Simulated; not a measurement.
**Nudged elastic band run: BF$_{3}$H$_{3}$N**

Input:

```yaml
crystal:
  periodic: [false, false, false]
  atoms:
    - { symbol: B, position_ang: [0.030252, -0.131882, 0.175047] }
    - { symbol: F, position_ang: [0.209087, 0.664602, 1.25642] }
    - { symbol: F, position_ang: [1.062678, -0.124547, -0.702324] }
    - { symbol: F, position_ang: [-1.192778, -0.029929, -0.39901] }
    - { symbol: "N", position_ang: [0.050443, -1.686996, 0.810407] }
    - { symbol: H, position_ang: [-0.0978, -2.364942, 0.079233] }
    - { symbol: H, position_ang: [0.93904, -1.873851, 1.248223] }
    - { symbol: H, position_ang: [-0.677323, -1.791955, 1.500003] }
basis:
  gaussian: { orbitals: def2-SVP }
hamiltonian:
  xc: hf
neb:
  order_check: false
  images: 5
  f_tol: 0.05
  max_iterations: 60
  final_atoms:
    - { symbol: B, position_ang: [0.11229527, -0.61090194, -0.50121074] }
    - { symbol: F, position_ang: [-0.40238527, 0.08115269, 2.66976515] }
    - { symbol: F, position_ang: [1.18127984, 0.08767676, -0.79663881] }
    - { symbol: F, position_ang: [-1.02380116, -0.29017828, -1.07078621] }
    - { symbol: "N", position_ang: [0.1780341, -1.66832406, 0.42768239] }
    - { symbol: H, position_ang: [-0.57346877, -2.32702409, 0.48705525] }
    - { symbol: H, position_ang: [1.06704503, -2.04573089, 0.69109605] }
    - { symbol: H, position_ang: [-0.21540003, -0.56617019, 2.06103592] }
  initial_path:
    images:
      - { positions_ang: [[0.030252, -0.131882, 0.175047], [0.209087, 0.664602, 1.25642], [1.062678, -0.124547, -0.702324], [-1.192778, -0.029929, -0.39901], [0.050443, -1.686996, 0.810407], [-0.0978, -2.364942, 0.079233], [0.93904, -1.873851, 1.248223], [-0.677323, -1.791955, 1.500003]] }
      - { positions_ang: [[0.00420812, -0.09334133, 0.1090121], [0.13340804, 0.45270001, 1.38630113], [1.06917633, -0.0783764, -0.7030448], [-1.19571511, -0.04734498, -0.48631808], [0.07176645, -1.70764524, 0.74177632], [-0.19205734, -2.42399688, 0.08787868], [0.86019442, -1.89877227, 1.32002412], [-0.4273819, -1.54272291, 1.51236953]] }
      - { positions_ang: [[-0.02183577, -0.05480066, 0.04297721], [0.05772907, 0.24079803, 1.51618225], [1.07567466, -0.03220581, -0.7037656], [-1.19865223, -0.06476097, -0.57362616], [0.0930899, -1.72829449, 0.67314564], [-0.28631468, -2.48305175, 0.09652436], [0.78134885, -1.92369355, 1.39182525], [-0.1774408, -1.29349081, 1.52473606]] }
      - { positions_ang: [[-0.04787965, -0.01625999, -0.02305769], [-0.01794989, 0.02889604, 1.64606338], [1.08217299, 0.01396479, -0.70448641], [-1.20158934, -0.08217695, -0.66093425], [0.11441335, -1.74894373, 0.60451496], [-0.38057202, -2.54210663, 0.10517004], [0.70250327, -1.94861482, 1.46362637], [0.0725003, -1.04425872, 1.53710259]] }
      - { positions_ang: [[0.00551199, -0.21447397, -0.18244204], [-0.14609502, 0.04631492, 1.9872973], [1.11520861, 0.03853544, -0.73520387], [-1.14232662, -0.15151073, -0.79755157], [0.13562026, -1.72207051, 0.54557077], [-0.44487094, -2.47041245, 0.23246511], [0.82401719, -1.98098684, 1.20611627], [-0.02346648, -0.88489587, 1.71174704]] }
      - { positions_ang: [[0.05890363, -0.41268796, -0.34182639], [-0.27424015, 0.06373381, 2.32853123], [1.14824422, 0.0631061, -0.76592134], [-1.08306389, -0.2208445, -0.93416889], [0.15682718, -1.69519728, 0.48662658], [-0.50916985, -2.39871827, 0.35976018], [0.94553111, -2.01335886, 0.94860616], [-0.11943325, -0.72553303, 1.88639148]] }
      - { positions_ang: [[0.11229527, -0.61090194, -0.50121074], [-0.40238527, 0.08115269, 2.66976515], [1.18127984, 0.08767676, -0.79663881], [-1.02380116, -0.29017828, -1.07078621], [0.1780341, -1.66832406, 0.42768239], [-0.57346877, -2.32702409, 0.48705525], [1.06704503, -2.04573089, 0.69109605], [-0.21540003, -0.56617019, 2.06103592]] }
```

Launched with:

```bash
$ dft run input.yaml --threads 1 --pin off --max-ram 2048MiB --backend cpu --events-out ev --progress --plain --runs-dir out
```

Output, in part (warnings, iteration lines, the closing report on the highest movable image, with atoms numbered from 0):

```
NEB end point (image 0): max|allowed force component| = 1.512e-3 eV/Å (the criterion of neb.relax_end_points is 1.000e-2)
NEB end point (image 6): max|allowed force component| = 1.751e-3 eV/Å (the criterion of neb.relax_end_points is 1.000e-2)
NEB iter   1: max|band force component| = 7.513e0 eV/Å  barrier→ = 6.2975 eV  barrier← = 5.1357 eV  Δτ_max = 0.2000 Å  (246 SCF iters)
NEB iter   2: max|band force component| = 3.252e0 eV/Å  barrier→ = 3.4025 eV  barrier← = 2.2407 eV  Δτ_max = 0.2000 Å  (196 SCF iters)
NEB iter   3: max|band force component| = 2.418e0 eV/Å  barrier→ = 2.4054 eV  barrier← = 1.2436 eV  Δτ_max = 0.1989 Å  (174 SCF iters)
NEB iter   4: max|band force component| = 1.732e0 eV/Å  barrier→ = 2.3327 eV  barrier← = 1.1709 eV  Δτ_max = 0.1263 Å  (174 SCF iters)
NEB iter   5: max|band force component| = 7.085e-1 eV/Å  barrier→ = 2.1990 eV  barrier← = 1.0372 eV  CI = image 3  Δτ_max = 0.1368 Å  (175 SCF iters)
NEB iter   6: max|band force component| = 5.200e-1 eV/Å  barrier→ = 2.1647 eV  barrier← = 1.0029 eV  CI = image 3  Δτ_max = 0.0640 Å  (174 SCF iters)
NEB iter   7: max|band force component| = 2.305e-1 eV/Å  barrier→ = 2.1481 eV  barrier← = 0.9863 eV  CI = image 3  Δτ_max = 0.0657 Å  (179 SCF iters)
NEB iter   8: max|band force component| = 2.864e-1 eV/Å  barrier→ = 2.1365 eV  barrier← = 0.9747 eV  CI = image 3  Δτ_max = 0.0273 Å  (177 SCF iters)
NEB iter   9: max|band force component| = 2.128e-1 eV/Å  barrier→ = 2.1333 eV  barrier← = 0.9715 eV  CI = image 3  Δτ_max = 0.0145 Å  (181 SCF iters)
NEB iter  10: max|band force component| = 6.374e-2 eV/Å  barrier→ = 2.1327 eV  barrier← = 0.9709 eV  CI = image 3  Δτ_max = 0.0334 Å  (185 SCF iters)
NEB iter  11: max|band force component| = 5.064e-1 eV/Å  barrier→ = 2.1327 eV  barrier← = 0.9709 eV  CI = image 3  Δτ_max = 0.0166 Å  (183 SCF iters)
NEB iter  12: max|band force component| = 1.811e-1 eV/Å  barrier→ = 2.1326 eV  barrier← = 0.9708 eV  CI = image 3  Δτ_max = 0.0163 Å  (183 SCF iters)
NEB iter  13: max|band force component| = 3.258e-2 eV/Å  barrier→ = 2.1326 eV  barrier← = 0.9708 eV  CI = image 3  Δτ_max = 0.0000 Å  (475 SCF iters)
Total energy: -10314.28733871 eV, -379.0430684227 hartree
Atom 0 at     0.036005    -0.397568    -0.003541 Å, force    -0.001009     0.001460     0.002302 eV/Å
Atom 1 at    -0.271383     0.251591     1.558504 Å, force     0.000307    -0.000340     0.000447 eV/Å
Atom 2 at     1.175348     0.143379    -0.400823 Å, force     0.000582    -0.001136    -0.000297 eV/Å
Atom 3 at    -1.059535    -0.172739    -0.709136 Å, force     0.000287    -0.000736    -0.000509 eV/Å
Atom 4 at     0.128295    -1.741294     0.703933 Å, force    -0.000812    -0.000407    -0.003946 eV/Å
Atom 5 at    -0.589310    -2.406628     0.477062 Å, force     0.000465    -0.000749     0.000742 eV/Å
Atom 6 at     1.032803    -2.178245     0.700524 Å, force     0.000313     0.000434     0.000558 eV/Å
Atom 7 at    -0.128624    -0.837996     1.641477 Å, force    -0.000133     0.001474     0.000703 eV/Å
Dipole moment:     0.097926    -0.891470     0.203401 e Å
```

The run converged. Neighbouring images differ by up to 1.9 eV, so the band resolves the path poorly. A vibrational analysis at the climbing image gives one clearly imaginary mode, 1512i cm⁻¹: a first-order saddle point. The orbitals stay closed-shell, which can raise the energy where a bond breaks towards radicals; this wasn't checked here.

Final band (atoms are numbered from 1 in the order of the input):

| image | path coordinate (Å) | energy (kJ/mol) | B1–F2 (Å) | N5–H8 (Å) | F2–H8 (Å) |
| --- | --- | --- | --- | --- | --- |
| 0 | 0.00 | 0.0 | 1.35 | 1.01 | 2.62 |
| 1 | 0.72 | 2.3 | 1.36 | 1.01 | 2.44 |
| 2 | 1.45 | 21.6 | 1.38 | 1.01 | 1.95 |
| 3 | 2.17 | 205.8 | 1.72 | 1.33 | 1.10 |
| 4 | 2.73 | 133.9 | 2.30 | 1.79 | 0.92 |
| 5 | 3.28 | 113.9 | 2.86 | 2.03 | 0.91 |
| 6 | 3.84 | 112.1 | 3.29 | 2.01 | 0.91 |

The run took 38 s on 1 thread of AMD EPYC 9R45 96-Core Processor (Zen 5) (shared host), peak memory 0.17 GiB.
